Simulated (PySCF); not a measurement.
Ligands exchanged one at a time, Si Br-C2H5. All species are isolated molecules in the gas phase. One relaxed conformer stands for each flexible species; it need not be the lowest. Strings in code marks are SMILES.

Quantity: redistribution energy (mixed species minus the weighted end members), in kJ/mol.

A: 2 of 4 Br replaced by C2H5: `CC[Si](Br)(Br)CC` (C–C–Si–Br torsion 64°, Br–Si–C–C torsion -178°)
B: 3 of 4 Br replaced by C2H5: `CC[Si](Br)(CC)CC`
C: 1 of 4 Br replaced by C2H5: `CC[Si](Br)(Br)Br` (C–C–Si–Br torsion 60°)

Problem. Put the candidates in order of redistribution energy (mixed species minus the weighted end members), lowest first, for B3LYP/3-21G // B3LYP-D3(BJ)/def2-SVP (PySCF).

Solution. A (-56.4 kJ/mol), B (-44.1 kJ/mol), C (-42.0 kJ/mol)
